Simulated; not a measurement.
`[SiH3]O[SiH2]CCl`. Charge 0, multiplicity 1.

Cartesian coordinates in Å:
```
Si 1.2671 -0.7473 1.5246
O 0.6064 0.5494 0.7665
Si -0.6720 1.0643 -0.1007
C -0.7715 0.1196 -1.7207
Cl -0.9122 -1.6258 -1.3568
H 0.2044 -1.6013 2.1138
H 2.0732 -1.5413 0.5648
H 2.1481 -0.2344 2.6031
H -0.4841 2.5072 -0.3984
H -1.9356 0.8485 0.6478
H -1.6440 0.4067 -2.3098
H 0.1201 0.2545 -2.3344
```

Q: What are the harmonic wavenumbers in cm⁻¹ at PBE0-D4/def2-TZVP (finite differences of forces, unscaled)? (An estimate is asked.)

A: The calculation gave: 45, 62, 110, 131, 162, 284, 543, 594, 658, 711, 729, 750, 776, 789, 906, 949, 953, 959, 990, 1121, 1122, 1194, 1426, 2227, 2230, 2236, 2237, 2238, 3084, 3148.

Q: Is this a minimum?

A: Yes, all 30 modes are real.

Q: Give the ideal-gas thermochemistry at 298.15 K and 1 bar (rigid rotor, harmonic oscillator; point group C1, symmetry number 1).

A: Zero-point energy 199.6 kJ/mol; H(298) − E = 223.6 kJ/mol; entropy 384.4 J/(mol·K), of which translation 169.2, rotation 118.9, vibration 96.3; G(298) − E = 109.0 kJ/mol. Modes under 100 cm⁻¹ are hindered rotations or soft bends, so the harmonic entropy is rough.

Q: And at 400, 500, 600, 800 and 1000 K?

A: 
```
T (K)  H − E (kJ/mol)  S (J/mol/K)  G − E (kJ/mol)
  400           237.4        424.1            67.8
  500           253.4        459.7            23.5
  600           271.2        492.1           -24.1
  800           311.1        549.4          -128.4
 1000           355.2        598.4          -243.3
```

Wall-clock times of runs on this molecule (12 atoms): PBE0-D4/def2-TZVP relaxation, 65 s; PBE0-D4/def2-TZVP vibrational analysis, 3.6 min. They ran on 4 threads of Arm Neoverse V1. The hosts were shared, and the program was a development build.
